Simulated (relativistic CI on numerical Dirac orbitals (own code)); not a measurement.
# Slater and spin-orbit integrals, Og55+

Computed by Dirac-Coulomb-Breit CI, separate exchange-only KLI orbitals for each configuration, model QED, unscaled Slater integrals (own radial code, finite nucleus).

Slater integrals F^k, G^k are unscaled and averaged over j, outside the closed core [Kr] 4d10; ζ comes from projecting the Hamiltonian with its Breit term on Σ l·s of the shell.

- 4f14 5s2 5p: ζ(5p) = 2.1339e+06 cm⁻¹; <r>(5p) = 0.42, <r^2>(5p) = 0.1988 (bohr units).
- 4f14 5s2 5d: ζ(5d) = 203780 cm⁻¹; <r>(5d) = 0.4506, <r^2>(5d) = 0.2293 (bohr units).
- 4f14 5s 5p2: F^2(5p,5p) = 241830, G^1(5s,5p) = 292850, ζ(5p) = 2.1286e+06 cm⁻¹; <r>(5s) = 0.3793, <r^2>(5s) = 0.161, <r>(5p) = 0.4198, <r^2>(5p) = 0.1987 (bohr units).

Averages of the first 10 configurations, taken without configuration mixing, which lowers the lowest level and can move excited configurations by several eV; other configurations of the list can lie among them:

| Configuration | Parity | States | Average energy above the lowest level (eV) |
| --- | --- | --- | --- |
| 4f14 5s2 5p | odd | 6 | 265.3 |
| 4f14 5s2 5d | even | 10 | 631.7 |
| 4f14 5s 5p2 | even | 30 | 652.4 |
| 4f14 5p3 | odd | 20 | 1050.0 |
| 4f14 5s2 5f | odd | 14 | 899.7 |
| 4f14 5s 5p 5d | odd | 120 | 1014.6 |
| 4f14 5s2 5g | even | 18 | 1133.2 |
| 4f14 5s 5p 5f | even | 168 | 1283.2 |
| 4f14 5p 5d2 | odd | 270 | 1769.1 |
| 4f12 5s2 5p3 | odd | 1820 | 1938.9 |

The run behind this took 1.2 s of wall time on one thread (processor not recorded).
